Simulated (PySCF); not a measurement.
A mixed set of molecules.

All values: B3LYP/def2-SVPD (PySCF) at PBE0-D3(BJ)/def2-SVP geometries, gas phase, one conformer each. Core orbitals are frozen in the response; Δα² is half the sum of the squared differences of the principal polarisabilities. Dipoles and anisotropies that the point group forbids are given as zero.

Question: Rank by dipole moment, lowest first.
A. SiMeCl3 (`Cl[Si](Cl)(C)Cl`)
B. `C#CB(Cl)Cl`
C. `[CH3:1][C@H:2]1[CH:3]=[CH:4][CH2:5][CH2:6]1` with C1–C2–C3–C4 137°, C3–C4–C5–C6 -14°, C4–C5–C6–C2 22°, C1–C2–C6–C5 -146°
D. Mg(CCH)2, `C#[C][Mg][C]#C`
E. `[CH:1]#[C:2][CH:3]1[CH2:4][CH2:5][CH2:6]1` with C2–C3–C4–C5 -143°, C3–C4–C5–C6 19°, C4–C5–C6–C3 -19°, C2–C3–C6–C5 143° (ethynylcyclobutane)

Answer: D (0.00 D), C (0.25 D), E (0.87 D), B (1.74 D), A (2.09 D).

Question: Rank by polarisability anisotropy Δα, lowest first.
A. `[CH:1]#[C:2][CH:3]1[CH2:4][CH2:5][CH2:6]1` with C2–C3–C4–C5 -143°, C3–C4–C5–C6 19°, C4–C5–C6–C3 -19°, C2–C3–C6–C5 143° (ethynylcyclobutane)
B. SiMeCl3, `C[Si](Cl)(Cl)Cl`
C. spirohexane (`C1CC2(C1)CC2`)
D. Mg(CCH)2, `[C](#C)[Mg][C]#C`
E. `B(Cl)(Cl)C#C`
F. `[CH3:1][C@H:2]1[CH:3]=[CH:4][CH2:5][CH2:6]1` with C1–C2–C3–C4 137°, C3–C4–C5–C6 -14°, C4–C5–C6–C2 22°, C1–C2–C6–C5 -146°

Answer: B (0.63 Å³), C (1.80 Å³), F (3.45 Å³), A (4.88 Å³), E (5.50 Å³), D (7.93 Å³).

Question: Rank by HOMO energy, lowest first.
A. `C#CC1CCC1`
B. `C=CCC(=C)C`
C. `C#[C][Mg][C]#C`
D. `C[Si](Cl)(Cl)Cl`
E. `C#CB(Cl)Cl`
F. `C[C@H]1C=CCC1`

Answer: D (-8.96 eV), E (-8.37 eV), C (-7.48 eV), A (-7.33 eV), B (-6.96 eV), F (-6.65 eV).

All values together:

| SMILES | formula | μ (D) | HOMO (eV) | LUMO (eV) | α (Å³) | Δα (Å³) | electrons | α per electron (Å³) | ΔSCF removal energy (eV) |
| --- | --- | --- | --- | --- | --- | --- | --- | --- | --- |
| C#CB(Cl)Cl | C2HBCl2 | 1.74 | -8.37 | -2.61 | 9.72 | 5.50 | 52 | 0.187 | 10.66 |
| C1CC2(C1)CC2 | C6H10 | 0.13 | -7.39 | 0.64 | 10.18 | 1.80 | 46 | 0.221 | 9.56 |
| C[C@H]1C=CCC1 | C6H10 | 0.25 | -6.65 | 0.21 | 10.49 | 3.45 | 46 | 0.228 | 8.91 |
| C=CCC(=C)C | C6H10 | 0.28 | -6.96 | -0.35 | 11.36 | 5.58 | 46 | 0.247 | – |
| C[Si](Cl)(Cl)Cl | CH3Cl3Si | 2.09 | -8.96 | -0.56 | 11.52 | 0.63 | 74 | 0.156 | – |
| C#CC1CCC1 | C6H8 | 0.87 | -7.33 | 0.39 | 10.30 | 4.88 | 44 | 0.234 | 9.68 |
| C#[C][Mg][C]#C | C4H2Mg | 0.00 | -7.48 | -1.06 | 9.65 | 7.93 | 38 | 0.254 | – |

Conformers: `[CH3:1][C@H:2]1[CH:3]=[CH:4][CH2:5][CH2:6]1` with C1–C2–C3–C4 137°, C3–C4–C5–C6 -14°, C4–C5–C6–C2 22°, C1–C2–C6–C5 -146°; `[CH2:1]=[CH:2][CH2:3][C:4](=[CH2:5])[CH3:6]` with C1–C2–C3–C4 118°, C2–C3–C4–C5 113°; `[CH:1]#[C:2][CH:3]1[CH2:4][CH2:5][CH2:6]1` with C2–C3–C4–C5 -143°, C3–C4–C5–C6 19°, C4–C5–C6–C3 -19°, C2–C3–C6–C5 143°.

A dash marks a removal energy that wasn't run or isn't settled.

How closely does the mean polarisability follow the number of electrons in this set?

The correlation coefficient is 0.63; α per electron runs from 0.156 to 0.254 Å³.

Cost: 7 timed runs behind this (TDDFT B3LYP/def2-SVPD; inputs of 6 to 16 atoms) took 6.4 s to 2 min of wall time each (median 37 s), on one thread of various AMD EPYC, Arm Neoverse and Intel Xeon processors (where recorded). Some hosts were shared with other jobs, which can slow a run.
